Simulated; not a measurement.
The numbers below are computed, except where a source is named.
Sc, 21 electrons, occupied as [Ar] 3d1 4s2.

Code: a radial shooting solver on a logarithmic mesh with Libxc functionals. Model: Dirac Kohn-Sham, LDA (Slater exchange, Perdew-Wang correlation), spin-unpolarised, spherical densities, finite nucleus; open shells fill j = l - 1/2 first; Fermi nuclear charge, rms radius 3.5459 fm.

Energy parts (hartree):
total: -762.32537
kinetic: 768.56547
electron-nucleus: -1813.69575
Hartree: 319.91512
exchange-correlation: -37.11020

Orbitals (lengths in bohr, moments of r in powers of bohr; <r^-3> diverges for s and p1/2):
| orbital | occ. | eigenvalue (hartree) | <r^-3> | <r> | <1/r> | <r^4> | small-component weight |
|---|---|---|---|---|---|---|---|
| 1s1/2 | 2 | -161.1250 | - | 0.07320 | 20.73 | 0.0001336 | 5.62e-03 |
| 2s1/2 | 2 | -17.37655 | - | 0.3444 | 4.294 | 0.03491 | 9.59e-04 |
| 2p1/2 | 2 | -14.36899 | - | 0.3064 | 4.231 | 0.02802 | 9.42e-04 |
| 2p3/2 | 4 | -14.19888 | 219.5 | 0.3090 | 4.182 | 0.02885 | 9.33e-04 |
| 3s1/2 | 2 | -2.01003 | - | 1.077 | 1.308 | 2.937 | 1.95e-04 |
| 3p1/2 | 2 | -1.24570 | - | 1.165 | 1.182 | 4.577 | 1.65e-04 |
| 3p3/2 | 4 | -1.22673 | 24.63 | 1.174 | 1.172 | 4.710 | 1.63e-04 |
| 4s1/2 | 2 | -0.15768 | - | 3.687 | 0.3536 | 405.1 | 2.07e-05 |
| 3d3/2 | 1 | -0.12639 | 1.395 | 1.852 | 0.7645 | 66.41 | 7.75e-05 |
| 3d5/2 | 0 | -0.12526 | 1.379 | 1.859 | 0.7620 | 67.47 | 7.71e-05 |
| 4p1/2 | 0 | -0.05644 | - | 4.975 | 0.2592 | 1484 | 1.15e-05 |
| 4p3/2 | 0 | -0.05555 | 1.163 | 5.007 | 0.2574 | 1522 | 1.13e-05 |
| 5s1/2 | 0 | -0.00260 | - | 14.70 | 0.09402 | 183100 | 2.01e-06 |

The highest occupied level is 3d3/2 at -3.439 eV. For comparison, the ionisation energy in NIST's Atomic Spectra Database is 6.561 eV (measured). In exact Kohn-Sham theory the highest level is minus the ionisation energy, but local and semilocal functionals leave it too shallow, through self-interaction and a potential that decays too fast; potentials with the right tail come closer. The electron density at the nucleus is 7213 e/bohr^3. The density falls to 0.001 e/bohr^3 at r = 4.95 bohr. Summed over all electrons, <r^2> = 49.42 bohr^2, which gives a Langevin (diamagnetic) susceptibility term of -39.1 x 10^-6 cm^3/mol.

Beside tabulated values, note that spin-unpolarised runs miss the spin-polarisation part of the exchange energy of open shells.

Timing: the run behind this took 0.14 s of wall time on one thread of Intel Xeon Platinum 8259CL. The host was shared, so the time is rough.
